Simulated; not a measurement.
A set of 12 reactions (group exchange), with CCSD(T)/CBS values in kJ/mol:

```csv
reaction,ΔE
`C=C(F)[Te]C` + `[CH3][ZnH]` → `[CH3][Zn][Te]C` + `C=CF`,-153.4
`[AlH2][CH2][GeH3]` + `C=CC(=C)O` → `C=[C](O)[AlH2]` + `C=C[CH2][GeH3]`,39.6
`C=C[Si](N)(F)O[SiH3]` + `C=CC[SiH3]` → `[SiH3]/C=C/C[SiH3]` + `C=C[Si](N)(O)F`,99.6
`N[Si@H](F)N[Si@@H](N)Cl` + CH₃OH → `N[SiH](O)Cl` + `CN[SiH](N)F`,-53.3
`CCCCNC` + `[O]1[AlH][SiH2]1` → `C[SiH]1[O][AlH]1` + `CCCNC`,-46.6
`CC(C)[S][Al]([CH3])[CH3]` + `C=CC` → `C=[CH][Al]([CH3])[CH3]` + `CSC(C)C`,130.1
`C[CH]([AlH2])[GeH3]` + `[NH2][GeH]([OH])[F]` → `[CH3][Ge]([NH2])([OH])[F]` + `[AlH2][CH2][GeH3]`,-65.0
`C=CCI` + `[SiH3][GeH3]` → `C=C[SiH2][GeH3]` + `CI`,-24.2
`C[SiH](F)[SnH3]` + `C=O` → `O=[CH][SnH3]` + `C[SiH2]F`,45.8
`OC[SiH2]O[SiH3]` + `C#CC=O` → `O=C[SiH2]O[SiH3]` + `C#CCO`,13.0
`CNC[SeH]` + `B[SiH2]F` → `B[SiH](F)[SeH]` + `CNC`,-128.4
`OCC[SiH2]S` + `CCCCCCCC` → `CCCCCCCCCCO` + `[SiH3]S`,46.6
```

Computed with an electronic-structure code on PBE0-D4/def2-TZVP structures; ΔE is electronic, products minus reactants. CBS: MP2 limit from def2 TZ/QZ plus the TZ coupled-cluster correction, frozen cores. This one scheme is used for every species. Functionals use def2-TZVPP. B3LYP here is the variant with VWN-RPA as its local correlation; programs differ in this. Elements past krypton have def2 core potentials. For Ge, I, Se, Sn, Te outer-core shells are correlated without core-valence functions, which leaves a few kJ/mol of doubt a bond. Scalar relativity is left out up to krypton. One conformer a species, not always the lowest. Close contacts that the SMILES don't draw, and that count in the energies: Se···B 2.25 Å in `B[SiH](F)[SeH]`.

**Question.** Give the mean, mean absolute and largest difference (level minus CCSD(T)/CBS, kJ/mol) for: B3LYP-D4, ωB97X-V, ωB97M-V, B2PLYP, PBE, r2SCAN, PBE0, B3LYP, MP2/def2-TZVPP, SCS-MP2/def2-TZVPP, CCSD/def2-TZVPP, HF/def2-QZVPP, SCS-MP2/def2-QZVPP, CCSD/CBS(def2). (Best estimate.)

**Answer.** The program gave:
```
             level  mean  mean absolute  largest
          B3LYP-D4   1.5            2.8      7.6
           ωB97X-V   0.8            2.3      8.6
           ωB97M-V  -0.5            2.4      7.6
            B2PLYP   0.4            2.4     -6.3
               PBE  -2.2            6.7    -25.3
            r2SCAN  -0.4            5.5    -19.1
              PBE0  -1.4            4.0    -17.1
             B3LYP   0.0            3.1     -8.3
    MP2/def2-TZVPP   0.6            2.7      7.5
SCS-MP2/def2-TZVPP   1.9            3.1      8.9
   CCSD/def2-TZVPP   1.3            2.4     11.5
     HF/def2-QZVPP   4.0           10.7     55.8
SCS-MP2/def2-QZVPP   1.4            2.3      8.1
    CCSD/CBS(def2)   0.5            2.0      8.7
```

The largest T1 diagnostic in the set is 0.016, for `[O]1[AlH][SiH2]1` (customary mark 0.02).

CCSD(T)/CBS is a level of theory with its own doubt, and the functionals carry their triple-zeta basis error, so these figures describe this set and don't rank the functionals.

Wall times of runs on species here (4 to 33 atoms): PBE0-D4/def2-TZVPP single point (47 runs), 0.35 to 8.1 s each on 2 to 10 threads, plus one NVIDIA H100 GPU for 6 of the runs; B97M-V/def2-TZVPP single point (31 runs), 1.1 to 13 s each on 2 to 10 threads, plus one NVIDIA H100 GPU for 3 of the runs; wB97M-V/def2-TZVPP single point (47 runs), 1.2 to 21 s each on 2 to 10 threads, plus one NVIDIA H100 GPU for 6 of the runs; MP2/def2-QZVPP single point (40 runs), 4.1 to 46 s each on 2 to 10 threads, plus one NVIDIA H100 GPU for 7 of the runs; CCSD(T)/def2-QZVPP single point (5 runs), 6 to 87 s each on 2 to 4 threads, plus one NVIDIA H100 GPU for 2 of the runs; PBE0-D4/def2-TZVP vibrational analysis (28 runs), 4 s to 4.4 min each on 2 to 4 threads. They ran on various AMD EPYC, Arm Neoverse and Intel Xeon processors (where recorded). Some hosts and some GPUs were shared with other jobs. The program was a development build.
